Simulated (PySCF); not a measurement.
Choosing a molecule for a target property.

Each SMILES stands for a single optimised conformer of the isolated species, non-relativistic unless stated. Electronic properties by PySCF.

Dipoles, sizes and rotational constants follow the conformer. The torsions of the flexible species, by atom-mapped SMILES:
- `[CH2:1][S:2](=[O:3])(=[O:4])[O:5][CH2:6][O:7][CH3:8]`: C1–S2–O5–C6 71°, S2–O5–C6–O7 -50°, O5–C6–O7–C8 123°
- `[CH3:1][C@@H:2]1[CH2:3][CH:4]=[C:5]([F:6])[C:7]1[NH2:8]`: H–N8–C7–C5 -19°, H–N8–C7–C5 -156°
- `[F:1][C:2]([F:3])([F:4])[C:5]([F:6])([F:7])[CH:8][Cl:9]`: F1–C2–C5–F6 46°, C2–C5–C8–Cl9 44°
- `[CH3:1][C@:2]1([NH2:3])[C:4]([F:5])[C:6]12[CH2:7][CH2:8]2`: H–N3–C2–C1 -43°, H–N3–C2–C1 -168°
- `[F:1][CH+:2][CH:3][CH2:4][O:5]/[CH:6]=[CH:7]/[Cl:8]`: F1–C2–C3–C4 0°, C2–C3–C4–O5 173°, C3–C4–O5–C6 -155°, C4–O5–C6–C7 -176°
- `[NH2:1][CH:2][C@@H:3]1[C@@H:4]([F:5])[C:6]12[CH2:7][CH2:8]2`: N1–C2–C3–C4 -120°, H–N1–C2–C3 -29°, H–N1–C2–C3 -160°

(1) Wanted: isotropic g value between 2.003 and 2.009 (unrestricted B3LYP/pcH-1, mean-field spin–orbit) and smallest rotational constant below 1.2 GHz (GFN2-xTB), at GFN2-xTB geometries. Which candidate meets both?
A. `C[C@@H]1CC=C(F)[C]1N` [radical]
B. `N[CH][C@@H]1[C@@H](F)C12CC2` [radical]
C. `[CH2]S(=O)(=O)OCOC` [radical]
D. `FC(F)(F)C(F)(F)[CH]Cl` [radical]
E. `C1CC21[C]([C@]2(C)N)F` [radical]
F. `F[CH+][CH]CO/C=C/Cl` [radical]

Answers

(1) D. Computed values:
```csv
species,isotropic g value,smallest rotational constant
[CH2]S(=O)(=O)OCOC [radical],2.00250,1.364 GHz
C[C@@H]1CC=C(F)[C]1N [radical],2.00262,1.280 GHz
N[CH][C@@H]1[C@@H](F)C12CC2 [radical],2.00274,1.092 GHz
C1CC21[C]([C@]2(C)N)F [radical],2.00394,1.515 GHz
FC(F)(F)C(F)(F)[CH]Cl [radical],2.00669,0.989 GHz
F[CH+][CH]CO/C=C/Cl [radical],2.01042,0.426 GHz
```

Cost: 6 timed runs behind this (inputs of 10 to 17 atoms) needed 39 to 86 s of wall time each (median 67 s), on one thread of various AMD EPYC and Arm Neoverse processors. The hosts were shared, so the times are rough.
